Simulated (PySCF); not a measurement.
PySCF input file for ClH6NSi3, SMILES Cl[SiH]1[SiH2]N[SiH2]1, PBE/def2-TZVP. Geometry optimised at PBE0-D3(BJ)/def2-SVP. This is a generated structure with no PubChem entry under its InChIKey; it may be hypothetical.

```python
import numpy as np
from pyscf import gto, scf, dft, lo
from pyscf.data import radii
from pyscf.prop.polarizability import rks as pol

mol = gto.M(
    atom='''
    Cl    2.40643966    0.39409342    0.00000000
    Si    0.64481132   -0.71009387   -0.00000000
    Si   -1.04704214    0.04715795   -1.44992028
    N    -1.98042492    0.38883590    0.00000000
    Si   -1.04704214    0.04715795    1.44992028
    H     1.00053450   -2.15852204   -0.00000000
    H    -1.69887986   -0.95257410   -2.35571638
    H    -0.71629412    1.25190600   -2.27464248
    H    -2.92686492    0.75931028    0.00000000
    H    -0.71629412    1.25190600    2.27464248
    H    -1.69887986   -0.95257409    2.35571638
    ''',
    basis='def2-TZVP',
    charge=0,
    spin=0,
    symmetry=True,
    max_memory=1600,
    verbose=4,
)
mf = dft.RKS(mol, xc='pbe').density_fit(auxbasis='def2-universal-jkfit')
mf.grids.level = 3
mf.conv_tol = 1e-10
mf.max_cycle = 100
mf.kernel()
mf.analyze()

# [left out here: the lines that compute and print the populations, bond orders and multipoles]
```

Log of the run:

```
PySCF version 2.14.0

[INPUT] verbose = 4
[INPUT] num. atoms = 11
[INPUT] num. electrons = 72
[INPUT] charge = 0
[INPUT] spin (= nelec alpha-beta = 2S) = 0
[INPUT] symmetry True subgroup None
[INPUT] Mole.unit = angstrom
[INPUT] Symbol           X                Y                Z      unit          X                Y                Z       unit  Magmom
[INPUT]  1 Cl     2.406439660000   0.394093420000   0.000000000000 AA    4.547511892691   0.744728631293   0.000000000000 Bohr   0.0
[INPUT]  2 Si     0.644811320000  -0.710093870000   0.000000000000 AA    1.218516796819  -1.341882937033   0.000000000000 Bohr   0.0
[INPUT]  3 Si    -1.047042140000   0.047157950000  -1.449920280000 AA   -1.978622885479   0.089115610096  -2.739952231653 Bohr   0.0
[INPUT]  4 N     -1.980424920000   0.388835900000   0.000000000000 AA   -3.742460709064   0.734793358399   0.000000000000 Bohr   0.0
[INPUT]  5 Si    -1.047042140000   0.047157950000   1.449920280000 AA   -1.978622885479   0.089115610096   2.739952231653 Bohr   0.0
[INPUT]  6 H      1.000534500000  -2.158522040000   0.000000000000 AA    1.890736183179  -4.079015489437   0.000000000000 Bohr   0.0
[INPUT]  7 H     -1.698879860000  -0.952574100000  -2.355716380000 AA   -3.210417653939  -1.800104162354  -4.451658785352 Bohr   0.0
[INPUT]  8 H     -0.716294120000   1.251906000000  -2.274642480000 AA   -1.353599711436   2.365759473700  -4.298451318501 Bohr   0.0
[INPUT]  9 H     -2.926864920000   0.759310280000   0.000000000000 AA   -5.530973102397   1.434888472767   0.000000000000 Bohr   0.0
[INPUT] 10 H     -0.716294120000   1.251906000000   2.274642480000 AA   -1.353599711436   2.365759473700   4.298451318501 Bohr   0.0
[INPUT] 11 H     -1.698879860000  -0.952574090000   2.355716380000 AA   -3.210417653939  -1.800104143457   4.451658785352 Bohr   0.0

nuclear repulsion = 421.68876405901
point group symmetry = Cs
symmetry origin: [-1.04984776e-09 -2.36215766e-09 -1.23358114e-17]
symmetry axis x: [1.00000000e+00 7.86680591e-10 5.36233834e-18]
symmetry axis y: [ 7.86680591e-10 -1.00000000e+00  3.97220061e-10]
symmetry axis z: [0.00000000e+00 3.97220061e-10 1.00000000e+00]
num. orbitals of irrep A' = 130
num. orbitals of irrep A" = 85
number of shells = 87
number of NR pGTOs = 346
number of NR cGTOs = 215
basis = def2-TZVP
ecp = {}


[settings echo left out]
init E= -1386.66829427001
HOMO (A") = -0.261160240529149  LUMO (A') = -0.0995428562041974  gap/eV = 4.39783
cycle= 1 E= -1386.40543697801  delta_E= 0.263  |g|= 0.588  |ddm|= 2.64
HOMO (A') = -0.130555810601741  LUMO (A') = -0.0456119134264283  gap/eV = 2.31144
cycle= 2 E= -1386.06866989552  delta_E= 0.337  |g|= 1.29  |ddm|= 1.47
HOMO (A") = -0.217704260976836  LUMO (A') = -0.0619426709583811  gap/eV = 4.23849
cycle= 3 E= -1386.46757123032  delta_E= -0.399  |g|= 0.194  |ddm|= 1.21
HOMO (A") = -0.228630750513231  LUMO (A') = -0.0670468391077753  gap/eV = 4.39692
cycle= 4 E= -1386.47748113299  delta_E= -0.00991  |g|= 0.0596  |ddm|= 0.231
HOMO (A") = -0.228602552564146  LUMO (A') = -0.0671222160101684  gap/eV = 4.39410
cycle= 5 E= -1386.47819912244  delta_E= -0.000718  |g|= 0.0219  |ddm|= 0.0773
HOMO (A") = -0.227507773704652  LUMO (A') = -0.0658608980607882  gap/eV = 4.39864
cycle= 6 E= -1386.47832474063  delta_E= -0.000126  |g|= 0.00766  |ddm|= 0.0262
HOMO (A") = -0.228104789578097  LUMO (A') = -0.0665016604276894  gap/eV = 4.39745
cycle= 7 E= -1386.47834266625  delta_E= -1.79e-05  |g|= 0.00158  |ddm|= 0.00774
HOMO (A") = -0.227955475823281  LUMO (A') = -0.0663647746685157  gap/eV = 4.39711
cycle= 8 E= -1386.47834349525  delta_E= -8.29e-07  |g|= 0.000382  |ddm|= 0.00229
HOMO (A") = -0.22794932821788  LUMO (A') = -0.0663581961163856  gap/eV = 4.39712
cycle= 9 E= -1386.4783435363  delta_E= -4.11e-08  |g|= 9.55e-05  |ddm|= 0.000401
HOMO (A") = -0.227957030551167  LUMO (A') = -0.0663661136355623  gap/eV = 4.39711
cycle= 10 E= -1386.47834353918  delta_E= -2.88e-09  |g|= 2.06e-05  |ddm|= 0.000113
HOMO (A") = -0.227957540866393  LUMO (A') = -0.0663663375323115  gap/eV = 4.39712
cycle= 11 E= -1386.47834353927  delta_E= -9.46e-11  |g|= 6.03e-06  |ddm|= 2.08e-05
HOMO (A") = -0.227956620154949  LUMO (A') = -0.0663654960861796  gap/eV = 4.39712
Extra cycle  E= -1386.47834353925  delta_E= 2.75e-11  |g|= 1.21e-05  |ddm|= 1.71e-05
converged SCF energy = -1386.47834353925
**** SCF Summaries ****
Total Energy =                       -1386.478343539247362
Nuclear Repulsion Energy =             421.688764059009600
One-electron Energy =                -2758.726326572147627
Two-electron Energy =                  950.559218973890665
Two-electron Coulomb Energy =         1050.083161284426524
DFT Exchange-Correlation Energy =      -99.523942310535915
HOMO-LUMO gap [eV] =                     4.397118454440985
Wave-function symmetry = A'
occupancy for each irrep:     A'   A"
                              24   12
**** MO energy ****
MO #1 (A' #1), energy= -100.653891588461 occ= 2
MO #2 (A' #2), energy= -65.4295338621021 occ= 2
[...]
pop of  1 Si 2py          1.99979
pop of  1 Si 2pz          1.99979
pop of  1 Si 3px          0.70578
pop of  1 Si 3py          0.82287
pop of  1 Si 3pz          0.95109
pop of  1 Si 4px          0.01079
pop of  1 Si 4py          0.00836
pop of  1 Si 4pz          0.00570
pop of  1 Si 5px          0.00038
pop of  1 Si 5py          0.00045
pop of  1 Si 5pz          0.00021
pop of  1 Si 6px          0.00004
pop of  1 Si 6py          0.00007
pop of  1 Si 6pz          0.00004
pop of  1 Si 3dxy         0.00746
pop of  1 Si 3dyz         0.00375
pop of  1 Si 3dz^2        0.00368
pop of  1 Si 3dxz         0.01218
pop of  1 Si 3dx2-y2      0.01057
pop of  1 Si 4dxy         0.00212
pop of  1 Si 4dyz         0.00022
pop of  1 Si 4dz^2        0.00090
pop of  1 Si 4dxz         0.00137
pop of  1 Si 4dx2-y2      0.00290
pop of  1 Si 4f-3         0.00158
pop of  1 Si 4f-2         0.00017
pop of  1 Si 4f-1         0.00063
pop of  1 Si 4f+0         0.00043
pop of  1 Si 4f+1         0.00110
pop of  1 Si 4f+2         0.00025
pop of  1 Si 4f+3         0.00080
pop of  2 Si 1s           1.99998
pop of  2 Si 2s           1.99957
pop of  2 Si 3s           1.09841
pop of  2 Si 4s           0.00324
pop of  2 Si 5s           0.00031
pop of  2 Si 2px          1.99978
pop of  2 Si 2py          1.99979
pop of  2 Si 2pz          1.99978
pop of  2 Si 3px          0.76591
pop of  2 Si 3py          0.87936
pop of  2 Si 3pz          0.71879
pop of  2 Si 4px          0.00653
pop of  2 Si 4py          0.00799
pop of  2 Si 4pz          0.00784
pop of  2 Si 5px          0.00060
pop of  2 Si 5py          0.00063
pop of  2 Si 5pz          0.00070
pop of  2 Si 6px          0.00008
pop of  2 Si 6py          0.00008
pop of  2 Si 6pz          0.00014
pop of  2 Si 3dxy         0.00752
pop of  2 Si 3dyz         0.01559
pop of  2 Si 3dz^2        0.00480
pop of  2 Si 3dxz         0.00956
pop of  2 Si 3dx2-y2      0.00553
pop of  2 Si 4dxy         0.00094
pop of  2 Si 4dyz         0.00284
pop of  2 Si 4dz^2        0.00048
pop of  2 Si 4dxz         0.00195
pop of  2 Si 4dx2-y2      0.00102
pop of  2 Si 4f-3         0.00014
pop of  2 Si 4f-2         0.00094
pop of  2 Si 4f-1         0.00086
pop of  2 Si 4f+0         0.00022
pop of  2 Si 4f+1         0.00042
pop of  2 Si 4f+2         0.00079
pop of  2 Si 4f+3         0.00020
pop of  3 N 1s            1.99990
pop of  3 N 2s            1.36272
pop of  3 N 3s            0.00131
pop of  3 N 4s            0.00215
pop of  3 N 5s            0.00019
pop of  3 N 2px           1.33089
pop of  3 N 2py           1.63838
pop of  3 N 2pz           1.37490
pop of  3 N 3px           0.00328
pop of  3 N 3py           0.01741
pop of  3 N 3pz           0.00102
pop of  3 N 4px           0.00061
pop of  3 N 4py           0.00039
pop of  3 N 4pz           0.00114
pop of  3 N 3dxy          0.00134
pop of  3 N 3dyz          0.00007
pop of  3 N 3dz^2         0.00081
pop of  3 N 3dxz          0.00057
pop of  3 N 3dx2-y2       0.00155
pop of  3 N 4dxy          0.00027
pop of  3 N 4dyz          0.00010
pop of  3 N 4dz^2         0.00022
pop of  3 N 4dxz          0.00016
pop of  3 N 4dx2-y2       0.00032
pop of  3 N 4f-3          0.00052
pop of  3 N 4f-2          0.00011
pop of  3 N 4f-1          0.00019
pop of  3 N 4f+0          0.00013
pop of  3 N 4f+1          0.00055
pop of  3 N 4f+2          0.00013
pop of  3 N 4f+3          0.00035
pop of  4 Si 1s           1.99998
pop of  4 Si 2s           1.99957
pop of  4 Si 3s           1.09841
pop of  4 Si 4s           0.00324
pop of  4 Si 5s           0.00031
pop of  4 Si 2px          1.99978
pop of  4 Si 2py          1.99979
pop of  4 Si 2pz          1.99978
pop of  4 Si 3px          0.76591
pop of  4 Si 3py          0.87936
pop of  4 Si 3pz          0.71879
pop of  4 Si 4px          0.00653
pop of  4 Si 4py          0.00799
pop of  4 Si 4pz          0.00784
pop of  4 Si 5px          0.00060
pop of  4 Si 5py          0.00063
pop of  4 Si 5pz          0.00070
pop of  4 Si 6px          0.00008
pop of  4 Si 6py          0.00008
pop of  4 Si 6pz          0.00014
pop of  4 Si 3dxy         0.00752
pop of  4 Si 3dyz         0.01559
pop of  4 Si 3dz^2        0.00480
pop of  4 Si 3dxz         0.00956
pop of  4 Si 3dx2-y2      0.00553
pop of  4 Si 4dxy         0.00094
pop of  4 Si 4dyz         0.00284
pop of  4 Si 4dz^2        0.00048
pop of  4 Si 4dxz         0.00195
pop of  4 Si 4dx2-y2      0.00102
pop of  4 Si 4f-3         0.00014
pop of  4 Si 4f-2         0.00094
pop of  4 Si 4f-1         0.00086
pop of  4 Si 4f+0         0.00022
pop of  4 Si 4f+1         0.00042
pop of  4 Si 4f+2         0.00079
pop of  4 Si 4f+3         0.00020
pop of  5 H 1s            1.04462
pop of  5 H 2s            0.00395
pop of  5 H 3s            0.00070
pop of  5 H 2px           0.00046
pop of  5 H 2py           0.00277
pop of  5 H 2pz           0.00002
pop of  6 H 1s            1.08274
pop of  6 H 2s            0.00339
pop of  6 H 3s            0.00138
pop of  6 H 2px           0.00095
pop of  6 H 2py           0.00155
pop of  6 H 2pz           0.00120
pop of  7 H 1s            1.08145
pop of  7 H 2s            0.00366
pop of  7 H 3s            0.00146
pop of  7 H 2px           0.00020
pop of  7 H 2py           0.00264
pop of  7 H 2pz           0.00099
pop of  8 H 1s            0.75420
pop of  8 H 2s            0.00443
pop of  8 H 3s            0.00408
pop of  8 H 2px           0.00064
pop of  8 H 2py           0.00110
pop of  8 H 2pz           0.00034
pop of  9 H 1s            1.08145
pop of  9 H 2s            0.00366
pop of  9 H 3s            0.00146
pop of  9 H 2px           0.00020
pop of  9 H 2py           0.00264
pop of  9 H 2pz           0.00099
pop of  10 H 1s           1.08274
pop of  10 H 2s           0.00339
pop of  10 H 3s           0.00138
pop of  10 H 2px          0.00095
pop of  10 H 2py          0.00155
pop of  10 H 2pz          0.00120
 [note: PySCF takes these on meta-Lowdin orbitals]
 ** Mulliken atomic charges  **
charge of    0Cl =     -0.27355
charge of    1Si =      0.28232
charge of    2Si =      0.45670
charge of    3N =     -0.74165
charge of    4Si =      0.45670
charge of    5H =     -0.05253
charge of    6H =     -0.09120
charge of    7H =     -0.09040
charge of    8H =      0.23521
charge of    9H =     -0.09040
charge of   10H =     -0.09120
Dipole moment(X, Y, Z, Debye): -1.93753, -0.18160, -0.00000
Mulliken charges [-0.2221  0.1853  0.1968 -0.4479  0.1968 -0.0009 -0.0304 -0.0256  0.2037
 -0.0256 -0.0304] spin [0. 0. 0. 0. 0. 0. 0. 0. 0. 0. 0.]
lowdin charges [ 0.2058 -0.178   0.0813 -0.188   0.0813 -0.0243 -0.0357 -0.033   0.1592
 -0.033  -0.0357] spin [0. 0. 0. 0. 0. 0. 0. 0. 0. 0. 0.]
meta_lowdin charges [-0.2736  0.2823  0.4567 -0.7416  0.4567 -0.0525 -0.0912 -0.0904  0.2352
 -0.0904 -0.0912] spin [0. 0. 0. 0. 0. 0. 0. 0. 0. 0. 0.]
IAO charges [-0.2945  0.3306  0.5734 -0.8917  0.5734 -0.0792 -0.1201 -0.1191  0.2661
 -0.1191 -0.1201] spin [0. 0. 0. 0. 0. 0. 0. 0. 0. 0. 0.]
bond order Cl1-Si2: Mayer 1.127, Wiberg (Lowdin) 1.826
bond order Si2-Si3: Mayer 0.909, Wiberg (Lowdin) 1.057
bond order Si2-N4: Mayer 0.033, Wiberg (Lowdin) 0.193
bond order Si3-N4: Mayer 1.133, Wiberg (Lowdin) 1.400
bond order Si2-Si5: Mayer 0.909, Wiberg (Lowdin) 1.057
bond order Si3-Si5: Mayer 0.090, Wiberg (Lowdin) 0.382
bond order N4-Si5: Mayer 1.133, Wiberg (Lowdin) 1.400
bond order Si2-H6: Mayer 0.900, Wiberg (Lowdin) 0.924
bond order Si3-H7: Mayer 0.904, Wiberg (Lowdin) 0.935
bond order Si3-H8: Mayer 0.906, Wiberg (Lowdin) 0.935
bond order N4-H9: Mayer 0.892, Wiberg (Lowdin) 0.910
bond order Si5-H10: Mayer 0.906, Wiberg (Lowdin) 0.935
bond order Si5-H11: Mayer 0.904, Wiberg (Lowdin) 0.935
dipole / D [-1.9375 -0.1816 -0.    ] traceless quadrupole (Buckingham) / D A [[ 2.5885 -4.1053  0.    ]
 [-4.1053 -1.0431  0.    ]
 [ 0.      0.     -1.5454]]
ESP charges [-0.1047 -0.0577  0.3701 -0.6373  0.3701  0.0278 -0.0822 -0.0782  0.3524
 -0.0782 -0.0822]
Isotropic polarizability 103.121203063
Polarizability anisotropy 25.4921903127
```

Self-consistency was reached.
